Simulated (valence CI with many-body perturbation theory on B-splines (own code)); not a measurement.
Values are calculated unless marked as measured or tabulated.
# Og¹³⁺: what the settings do

Method: relativistic CI+MBPT: five valence electrons over a frozen Dirac-Fock core [Rn] 5f14, radial functions for each j: 6 s, 6 p, 5 d, 5 f, 1 g, with the one-electron correlation potential Σ1 (screened to all orders), the two-electron term Σ2, the three-electron term Σ3, Breit, model QED; selected single and double excitations, second order for the rest, scaled by the run's own slope (own B-spline code, finite nucleus).

No measured spectrum was set against this ion. As an estimate, terms of the open shell hold to 2 to 4 % of their energy, and close levels can change places. Only levels of the ground parity were solved; by the run's estimate the other parity begins above the list, which can be wrong where configurations are misplaced. The start configuration was taken from a lighter ion of the sequence.

The reference run has the lowest level (6d3/2^4 6d5/2) J=5/2 and an ionisation energy of 224.704 eV. Its largest variational space holds 9994 state functions.

Levels are named by their leading jj configuration (3d3/2^4 stands for four electrons in 3d with j = 3/2), which in mixed levels can hold well under half, so a name can repeat and another be missing. Letters in brackets count levels of one name in rising energy.

Changed runs:
A. QED terms on → off
B. correlating orbitals by l 3 3 3 3 1 → 4 4 0 0 0; Breit term on → off; QED terms on → off
C. correlating orbitals by l 3 3 3 3 1 → 1 6 1 2 3; cutoff of virtual states (hartree) 27848 → 540
D. start configuration 6d5 → 6d6 (bad on purpose)

Excitation energies of the reference run in cm⁻¹, and shifts in cm⁻¹:

| Level | Reference | A | B | C |
| --- | --- | --- | --- | --- |
| (6d3/2^3 6d5/2^2) J=5/2 [a] | 54056 | -152 | +44 | -15 |
| (6d3/2^3 6d5/2^2) J=7/2 [a] | 68556 | -152 | +1239 | -48 |
| (6d3/2^3 6d5/2^2) J=3/2 [a] | 70052 | -156 | +1043 | -32 |
| (6d3/2^3 6d5/2^2) J=11/2 | 72809 | -149 | +1458 | -53 |
| (6d3/2^3 6d5/2^2) J=9/2 | 76960 | -154 | +1809 | -70 |
| (6d3/2^3 6d5/2^2) J=5/2 [b] | 79450 | -166 | +1876 | -69 |
| (6d3/2^3 6d5/2^2) J=1/2 | 82193 | -187 | +1646 | -56 |
| (6d3/2^3 6d5/2^2) J=7/2 [b] | 85926 | -157 | +2340 | -70 |
| (6d3/2^3 6d5/2^2) J=3/2 [b] | 103370 | -182 | +2743 | -49 |
| (6d3/2^2 6d5/2^3) J=5/2 [a] | 122324 | -304 | +961 | -42 |
| (6d3/2^2 6d5/2^3) J=7/2 [a] | 132110 | -312 | +1742 | -71 |
| (6d3/2^2 6d5/2^3) J=11/2 | 135389 | -305 | +1984 | -77 |
| Ionisation energy (eV) | 224.704 | -0.019 | -0.126 | -0.015 |

Run D: It gave no result: the electrons of core and valence do not add up to the charge. The program said: "core and valence hold 106 electrons, the ion has 105".

Timing: 4 of the runs behind this took 2.1 to 3.8 min of wall time each, on one thread of Arm Neoverse N1. The hosts were shared with other jobs.
